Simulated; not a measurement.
Lr64+, configuration [Kr] 4d3 (the NIST ground configuration).

Method: scalar-relativistic Kohn-Sham, LB94 model potential, spin-polarised, spherical densities, finite nucleus; open shells are filled with parallel spins first (spin-orbit coupling, left out, can overturn this in heavy ions); Fermi nuclear charge, rms radius 5.95 fm (estimated from 0.836 A^(1/3) + 0.57 fm); computed with a radial shooting solver on a logarithmic mesh with Libxc functionals.

Energy parts (eV):
part                   energy
kinetic            1175426.22
electron-nucleus  -2248355.00
Hartree             158017.32
(The LB94 potential has no energy functional, so no total or exchange-correlation energy is given.)

Orbitals (lengths in bohr, moments of r in powers of bohr; r(max) is where P^2 peaks):
orbital	occ.	eigenvalue (eV)	<1/r>	<r^4>	<r^2>	r(max)
1s up	1	-158110.2	153.2	1.038e-07	0.0001863	0.006484
1s down	1	-158110.4	153.2	1.038e-07	0.0001863	0.006484
2s up	1	-34092.17	36.22	0.00001330	0.002734	0.04009
2s down	1	-34090.76	36.22	0.00001329	0.002734	0.04009
2p up	3	-27815.63	28.06	0.00001385	0.002625	0.03561
2p down	3	-27814.35	28.06	0.00001385	0.002625	0.03561
3s up	1	-11666.09	13.31	0.0004465	0.01724	0.1141
3s down	1	-11664.39	13.30	0.0004470	0.01726	0.1141
3p up	3	-9949.706	11.09	0.0005748	0.01928	0.1195
3p down	3	-9948.697	11.08	0.0005751	0.01929	0.1196
3d up	5	-8753.482	10.13	0.0004391	0.01607	0.09805
3d down	5	-8750.422	10.12	0.0004398	0.01608	0.09810
4s up	1	-5494.879	6.342	0.006546	0.06858	0.2429
4s down	1	-5488.175	6.355	0.006529	0.06846	0.2427
4p up	3	-4871.736	5.507	0.008690	0.07865	0.2606
4p down	3	-4863.823	5.515	0.008676	0.07856	0.2604
4d up	3	-4398.082	5.090	0.008922	0.07836	0.2563
4d down	0	-4390.800	5.100	0.008901	0.07822	0.2560
5s up	0	-3198.222	3.671	0.05172	0.1965	0.4331
5s down	0	-3193.055	3.667	0.05187	0.1968	0.4333
5p up	0	-2910.502	3.292	0.06696	0.2230	0.4636
5p down	0	-2905.813	3.288	0.06718	0.2234	0.4638

The highest occupied level is 4d up at -4398.1 eV. The electron density at the nucleus is 1.785e+07 e/bohr^3 (large components only). The spin density at the nucleus is -228.2 e/bohr^3 (1s 23.2, 2s -249.6, 3s 410.7, 4s -412.5). The density falls to 0.001 e/bohr^3 at r = 0.73 bohr. Summed over all electrons, <r^2> = 1.176 bohr^2, which gives a Langevin (diamagnetic) susceptibility term of -0.932 x 10^-6 cm^3/mol. Spin moment in Bohr magnetons: 3.

The calculation behind this took 0.2 s of wall time on one thread (processor not recorded).
